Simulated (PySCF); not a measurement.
**Basis-set dependence of population analyses: `C1[O][GeH2][SiH2]1`**

CH6GeOSi.
Numbering: `[CH2:1]1[O:2][GeH2:3][SiH2:4]1` (hydrogens: H5, H6 on C1; H7, H8 on Ge3; H9, H10 on Si4)

PBE0 throughout (PySCF), one geometry, spherical d and f functions. Isolated species at its PBE0-D3(BJ)/def2-SVP geometry, gas phase. The calculation is non-relativistic, for germanium too. Atoms taken as equivalent share a column and are averaged.

Mulliken charges (e):

```json
{"basis": "STO-3G", "functions": "43", "C1": "-0.202", "O2": "-0.320", "Ge3": "+0.336", "Si4": "+0.446", "H5/H6": "+0.058", "H7/H8": "-0.080", "H9/H10": "-0.108"}
{"basis": "pcSseg-0", "functions": "68", "C1": "-0.541", "O2": "-0.765", "Ge3": "+0.537", "Si4": "+0.378", "H5/H6": "+0.253", "H7/H8": "-0.039", "H9/H10": "-0.018"}
{"basis": "6-31G", "functions": "70", "C1": "-0.345", "O2": "-0.653", "Ge3": "+0.585", "Si4": "+0.357", "H5/H6": "+0.191", "H7/H8": "-0.074", "H9/H10": "-0.089"}
{"basis": "6-31G*", "functions": "90", "C1": "-0.251", "O2": "-0.557", "Ge3": "+0.203", "Si4": "+0.291", "H5/H6": "+0.180", "H7/H8": "+0.029", "H9/H10": "-0.051"}
{"basis": "cc-pVDZ", "functions": "103", "C1": "+0.018", "O2": "-0.469", "Ge3": "+0.405", "Si4": "+0.102", "H5/H6": "+0.055", "H7/H8": "-0.056", "H9/H10": "-0.026"}
{"basis": "def2-SVP", "functions": "108", "C1": "-0.019", "O2": "-0.529", "Ge3": "+0.424", "Si4": "+0.221", "H5/H6": "+0.064", "H7/H8": "-0.070", "H9/H10": "-0.042"}
{"basis": "aug-cc-pVDZ", "functions": "163", "C1": "+0.638", "O2": "-0.810", "Ge3": "+0.246", "Si4": "-0.463", "H5/H6": "-0.264", "H7/H8": "+0.178", "H9/H10": "+0.279"}
{"basis": "def2-TZVP", "functions": "183", "C1": "-0.118", "O2": "-0.412", "Ge3": "+0.299", "Si4": "+0.032", "H5/H6": "+0.107", "H7/H8": "-0.002", "H9/H10": "-0.005"}
{"basis": "cc-pVTZ", "functions": "221", "C1": "-0.032", "O2": "-0.397", "Ge3": "+0.401", "Si4": "+0.076", "H5/H6": "+0.070", "H7/H8": "-0.081", "H9/H10": "-0.013"}
```

IAO charges (e):

| basis | functions | C1 | O2 | Ge3 | Si4 | H5/H6 | H7/H8 | H9/H10 |
| --- | --- | --- | --- | --- | --- | --- | --- | --- |
| STO-3G | 43 | -0.379 | -0.448 | +0.598 | +0.463 | +0.113 | -0.125 | -0.105 |
| pcSseg-0 | 68 | -0.315 | -0.574 | +0.520 | +0.280 | +0.151 | -0.059 | -0.047 |
| 6-31G | 70 | -0.308 | -0.594 | +0.551 | +0.292 | +0.152 | -0.067 | -0.056 |
| 6-31G* | 90 | -0.294 | -0.612 | +0.546 | +0.414 | +0.139 | -0.075 | -0.091 |
| cc-pVDZ | 103 | -0.292 | -0.609 | +0.567 | +0.406 | +0.139 | -0.085 | -0.090 |
| def2-SVP | 108 | -0.291 | -0.611 | +0.573 | +0.418 | +0.136 | -0.086 | -0.094 |
| aug-cc-pVDZ | 163 | -0.296 | -0.629 | +0.574 | +0.410 | +0.143 | -0.083 | -0.089 |
| def2-TZVP | 183 | -0.306 | -0.631 | +0.583 | +0.441 | +0.143 | -0.087 | -0.099 |
| cc-pVTZ | 221 | -0.304 | -0.629 | +0.584 | +0.427 | +0.143 | -0.087 | -0.095 |

Hirshfeld charges (e):

```
      basis  functions      C1      O2     Ge3     Si4   H5/H6   H7/H8  H9/H10
     STO-3G         43  -0.038  -0.240  +0.260  +0.297  -0.001  -0.064  -0.074
   pcSseg-0         68  -0.079  -0.285  +0.341  +0.232  +0.030  -0.070  -0.065
      6-31G         70  -0.070  -0.299  +0.324  +0.212  +0.039  -0.061  -0.062
     6-31G*         90  -0.073  -0.267  +0.278  +0.223  +0.039  -0.054  -0.066
    cc-pVDZ        103  -0.088  -0.249  +0.308  +0.237  +0.034  -0.066  -0.072
   def2-SVP        108  -0.088  -0.257  +0.307  +0.246  +0.034  -0.066  -0.072
aug-cc-pVDZ        163  -0.104  -0.273  +0.324  +0.246  +0.037  -0.064  -0.070
  def2-TZVP        183  -0.099  -0.266  +0.319  +0.243  +0.037  -0.064  -0.071
    cc-pVTZ        221  -0.098  -0.262  +0.319  +0.240  +0.037  -0.067  -0.070
```

Problem. Which scheme is steadiest as the basis changes?

Solution. Largest range over the bases for any column: Hirshfeld 0.08 e, IAO 0.18 e, Mulliken 1.18 e. Hirshfeld charges move least and Mulliken charges most, counted in e. Without the minimal STO-3G basis the ranges are Hirshfeld 0.06, IAO 0.16, Mulliken 1.18 e.

Problem. How much do the charges still move between the two largest bases, def2-TZVP and cc-pVTZ?

Solution. At most, over all atoms: Mulliken 0.102 e, IAO 0.014 e, Hirshfeld 0.004 e.

Problem. What do the same runs give for the total energy, the frontier levels and the dipole moment?

Solution. 
| basis | energy (Eh) | HOMO (eV) | LUMO (eV) | μ (D) |
| --- | --- | --- | --- | --- |
| STO-3G | -2454.1644 | -3.12 | 4.25 | 1.97 |
| pcSseg-0 | -2479.8815 | -7.24 | -0.64 | 2.46 |
| 6-31G | -2482.4525 | -7.19 | -0.53 | 2.37 |
| 6-31G* | -2482.5864 | -7.31 | -0.38 | 1.76 |
| cc-pVDZ | -2482.8662 | -7.39 | -0.35 | 1.61 |
| def2-SVP | -2482.4555 | -7.45 | -0.32 | 1.77 |
| aug-cc-pVDZ | -2482.8804 | -7.57 | -0.71 | 1.65 |
| def2-TZVP | -2482.9549 | -7.58 | -0.49 | 1.60 |
| cc-pVTZ | -2482.9911 | -7.56 | -0.53 | 1.56 |

The dipole is fixed by the density alone, so its range of 0.90 D shows that the density itself changes with the basis, not only its division among atoms.

Cost: 9 timed runs behind this (inputs of 10 atoms) took 3.3 to 28 s of wall time each (median 9.3 s), on one thread of Arm Neoverse V1. For example: PBE0/STO-3G NMR shielding, 3.3 s; PBE0/6-31G NMR shielding, 6.5 s; PBE0/6-31G* NMR shielding, 8.6 s; PBE0/cc-pVDZ NMR shielding, 10 s; PBE0/aug-cc-pVDZ NMR shielding, 18 s; PBE0/cc-pVTZ NMR shielding, 28 s. Each time covers all that its run computed. The hosts were shared with other jobs.
